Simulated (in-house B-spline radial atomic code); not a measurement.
## Binding energies in Sg²⁺

NIST's tabulated ground configuration is [Rn] 5f14 6d3 7s1; each binding energy is the energy of the ion with one electron taken from that subshell, relaxed, less that of the parent. Computed with a radial B-spline atomic code at the basis-set limit: Dirac-Kohn-Sham B3LYP, spherical fractional occupations, Fermi nucleus of rms radius 5.96664 fm. Energies include first-order Breit, QED and recoil terms.

Caution: exact exchange at fractional occupations of open shells leaves self-interaction of up to several eV.

```csv
subshell,X-ray name,binding energy (eV),-ε (eV),relaxation (eV)
1s,K,165130,165330.1,-895.9
2s,L1,32759.6,32773.5,-169.0
2p1/2,L2,31872.7,31826.9,-230.8
2p3/2,L3,23931.9,23854.2,-168.1
3s,M1,8676.5,8669.2,-47.9
3p1/2,M2,8230.9,8218.7,-53.3
3p3/2,M3,6339,6312.6,-45.9
3d3/2,M4,5651.5,5609.1,-56.6
3d5/2,M5,5306.9,5262.0,-54.7
4s,N1,2423.6,2414.5,-19.8
4p1/2,N2,2208.9,2199.1,-20.2
4p3/2,N3,1682,1667.2,-19.1
4d3/2,N4,1347.3,1330.2,-19.6
4d5/2,N5,1257.6,1239.5,-19.5
4f5/2,N6,817.1,795.9,-21.3
4f7/2,N7,791.6,769.9,-21.3
5s,O1,610.5,603.2,-10.2
5p1/2,O2,517.5,510.1,-10.0
5p3/2,O3,374.3,365.2,-10.0
5d3/2,O4,238.2,229.0,-9.6
5d5/2,O5,217.4,207.8,-9.7
6s,P1,117.8,111.6,-6.7
6p1/2,P2,86.85,80.87,-6.42
6p3/2,P3,61.09,55.06,-6.14
5f5/2,-,60.88,52.23,-8.47
5f7/2,-,57.21,48.48,-8.47
7s,-,25.32,21.79,-3.61
6d,-,24.84,19.87,-4.95
```

Relaxation = -ε minus the binding energy without Breit, QED and recoil terms. With a density functional, K lines can miss by some tenths of a per cent, more in light atoms.

Emission lines follow as differences of binding energies, with λ = 12398.42 eV·Å / E:

| line | holes | energy (eV) | wavelength (Å) |
| --- | --- | --- | --- |
| K-L3 | 1s → 2p3/2 | 141198.2 | 0.087809 |
| K-L2 | 1s → 2p1/2 | 133257.4 | 0.093041 |
| K-M3 | 1s → 3p3/2 | 158791.1 | 0.07808 |
| L3-M5 | 2p3/2 → 3d5/2 | 18625.0 | 0.66569 |
| L2-M4 | 2p1/2 → 3d3/2 | 26221.2 | 0.47284 |
| L1-M3 | 2s → 3p3/2 | 26420.6 | 0.46927 |
| L3-M1 | 2p3/2 → 3s | 15255.4 | 0.81272 |
| L2-N4 | 2p1/2 → 4d3/2 | 30525.4 | 0.40617 |
| M5-N7 | 3d5/2 → 4f7/2 | 4515.3 | 2.7459 |
| M4-N6 | 3d3/2 → 4f5/2 | 4834.4 | 2.5646 |

Q: What screening constant σ does Moseley's law, E = (3/4)·13.6057 eV·(Z - σ)², need for K-L3?

A: σ = -11.63.

Moseley's non-relativistic formula needs a falling, then negative, screening constant for heavy elements, because relativity binds the 1s electron more strongly than the formula allows.

Q: What does it cost to remove both a 3d3/2 and a 6p1/2 electron?

A: 5755.5 eV, which is 17.17 eV more than the two single binding energies together.

Q: What does it cost to remove both a 4s and a 5s electron?

A: 3063.7 eV, which is 29.57 eV more than the two single binding energies together.

Q: What does it cost to remove both a 4d3/2 and a 5d3/2 electron?

A: 1610.3 eV, which is 24.84 eV more than the two single binding energies together.

Cost: 42 timed runs behind this took 1.8 to 2.6 s of wall time each (median 2 s), on one thread (processor not recorded).
